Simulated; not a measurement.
Trial structure: C2H5ClSi2 (intended: SMILES [SiH3][SiH2]C#CCl), every atom displaced at random, sigma 0.30 A.

```xyz
10

Si    -1.7596    -0.0875     0.8170
Si     1.0730     0.3971     1.0045
C      1.4655    -0.1831    -1.0319
C      1.2360    -0.0216    -2.2781
Cl     1.7524    -0.4210    -4.2843
H     -2.4653     1.6616    -0.1570
H     -1.7758    -1.7889     0.2462
H     -2.1324     0.2248     2.4345
H      1.4720    -0.9643     1.7475
H      1.1341     1.1830     1.5015
```
Charge 0, spin multiplicity 1.

What does the optimisation end at, by B3LYP (VWN5)-D3(BJ)/def2-TZVP, restricted?

After 13 energy evaluations the energy has fallen by 1327.8 kJ/mol and the intended bonds are there. Against the start: Newly counted as bonds: Si1–Si2 (2.88 → 2.35 Å), Si1–H6 (2.12 → 1.48 Å), Si1–H7 (1.79 → 1.48 Å). The end point (Cs): minimum.

Final geometry:
Bonds (Å): Si1–Si2 2.346, Si1–H6 1.483, Si1–H7 1.483, Si1–H8 1.484, Si2–C3 1.822, Si2–H9 1.482, Si2–H10 1.482, C3–C4 1.210, C4–Cl5 1.633; angles (°): Si2–Si1–H6 109.9, Si2–Si1–H7 109.9, Si2–Si1–H8 110.2, H6–Si1–H7 109.0, H6–Si1–H8 108.9, H7–Si1–H8 108.9, Si1–Si2–C3 108.8, Si1–Si2–H9 110.7, Si1–Si2–H10 110.7, C3–Si2–H9 109.1, C3–Si2–H10 109.0, H9–Si2–H10 108.6, Si2–C3–C4 177.2, C3–C4–Cl5 179.6.

Bonds are judged by distance (1.2 times the sum of covalent radii, 1.32 for bridging hydrogen, 1.5 where pieces are held stiffly; atoms across a flat four-ring of two O, N, S or halogen bridges, and doubly bridged s-block atoms, are not joined).
